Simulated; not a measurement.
Species: (HSiO1.5)4 cage, tetrahedron (charge 0, multiplicity 1).

**Question.** Estimate the LUMO, vertical ionisation energy (Delta-SCF), dipole moment, HOMO–LUMO gap and HOMO that PBE0-D3(BJ)/def2-SVP // PBE-D3(BJ)/def2-SVP returns for this input.

**Answer.** 
- LUMO = 0.73 eV
- vertical ionisation energy (Delta-SCF) = 11.37 eV
- dipole moment = 0.00 D
- HOMO–LUMO gap = 10.18 eV
- HOMO = -9.45 eV
